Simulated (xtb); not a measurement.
Al(Me)(PH2)2 (CH7AlP2), SMILES [CH3][Al]([PH2])[PH2]. All values are semi-empirical tight-binding results from xtb (GFN2-xTB unless named), good for trends rather than for accurate numbers. Geometry: GFN2-xTB. The structure was generated by enumeration; whether it is a known compound was not checked. The values are those of a single conformer.

For metal compounds this method's bond lengths and energies can be far off.

Question: Estimate the properties. (An estimate is asked for; the answer gives what the named calculation found.)

Answer: 
```yaml
orbital_gap: 3.15 eV
zero_point_energy: 41.3 kcal/mol
G − E(el) at 298.15 K (modified RRHO): 19.1 kcal/mol
```
